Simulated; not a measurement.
Consider the formal exchange of groups at the Si–B bond: `OBB[SiH3]` + `O[CH2][GeH3]` → `O[CH]([SiH3])[GeH3]` + `BBO`.

Program: an electronic-structure code. Geometries: PBE0-D4/def2-TZVP. ΔE: electronic, gas phase. CBS: MP2 limit from def2 TZ/QZ plus the TZ coupled-cluster correction, frozen cores. Functionals use def2-TZVPP. B3LYP here is the variant with VWN-RPA as its local correlation; programs differ in this. For Ge outer-core shells are correlated without core-valence functions, which leaves a few kJ/mol of doubt a bond. Scalar relativity is left out up to krypton. One conformer a species, not always the lowest.

`OBB[SiH3]`:

```xyz
10

O    -0.098   -2.184    0.972
B    -0.075   -1.463   -0.178
B     0.718   -0.017   -0.368
Si   -0.126    1.763    0.044
H    -0.623   -2.986    0.909
H    -0.696   -1.869   -1.140
H     1.826    0.029   -0.828
H    -1.595    1.718    0.281
H     0.525    2.221    1.310
H     0.144    2.789   -1.003
```

`O[CH2][GeH3]`:

```xyz
9

O    -1.167   -1.044    0.604
C     0.031   -0.300    0.724
Ge    0.330    0.651   -0.973
H    -1.322   -1.513    1.428
H     0.897   -0.945    0.919
H    -0.023    0.439    1.533
H     0.469   -0.357   -2.124
H     1.629    1.470   -0.854
H    -0.844    1.600   -1.257
```

`O[CH]([SiH3])[GeH3]`:

Cartesian coordinates in Å:
```
O -0.239 -1.328 -1.177
C -0.345 -0.061 -0.523
Si 1.328 0.804 -0.401
Ge -1.144 -0.416 1.247
H 0.161 -1.197 -2.042
H -1.054 0.598 -1.046
H 2.239 0.068 0.513
H 1.160 2.201 0.082
H 1.942 0.828 -1.761
H -2.510 -1.096 1.064
H -1.327 0.924 1.982
H -0.211 -1.325 2.060
```

`BBO`:

Z-matrix (Å, degrees):
```
B
B 1 1.671
H 1 1.200 2 122.0
H 1 1.200 2 122.0 3 -174.5
O 2 1.357 1 123.3 3 -92.7
H 2 1.214 1 118.1 3 87.3
H 5 0.960 2 113.4 1 -180.0
```

| level | ΔE (kJ/mol) |
| --- | --- |
| r2SCAN-D4 | 9.4 |
| ωB97X-V | 5.0 |
| B2PLYP | 5.5 |
| PBE0 | 14.7 |
| B3LYP | 11.2 |
| SCS-MP2/def2-TZVPP | -1.6 |
| CCSD/def2-TZVPP | 5.3 |
| CCSD/CBS(def2) | 3.3 |

Task: What does CCSD(T)/CBS give? (Estimate.)

Result: the program gave: +2.1 kJ/mol. The listed levels differ from it by 7.3, 2.9, 3.4, 12.6, 9.1, -3.7, 3.2, 1.2 kJ/mol.

Largest T1 diagnostic among the species: 0.014.

The D4 term adds −6.1 kJ/mol with B3LYP and −3.2 kJ/mol with PBE0; it sums over pairs of atoms, weighted by their polarisabilities, and B3LYP, whose exchange is more repulsive, gets the larger term.

CCSD(T)/CBS has its own doubt, a few kJ/mol and more with outer-core shells, so smaller differences from it don't rank the levels.

Wall times of runs on species here (7 to 12 atoms): PBE0-D4/def2-TZVPP single point (4 runs), 1.2 to 6.5 s each on 2 to 4 threads; r2SCAN-D4/def2-TZVPP single point (4 runs), 2.1 to 9.5 s each on 2 to 4 threads; wB97X-V/def2-TZVPP single point (4 runs), 3.6 to 16 s each on 2 to 4 threads; PBE0-D4/def2-TZVP relaxation (4 runs), 8 s to 1.9 min each on 2 to 4 threads; PBE0-D4/def2-TZVP vibrational analysis (3 runs), 35 s to 2.2 min each on 2 threads; CCSD(T)/def2-TZVPP single point (4 runs), 12 s to 6.5 min each on 2 to 4 threads. They ran on various AMD EPYC and Arm Neoverse processors. The hosts were shared, and the program was a development build.
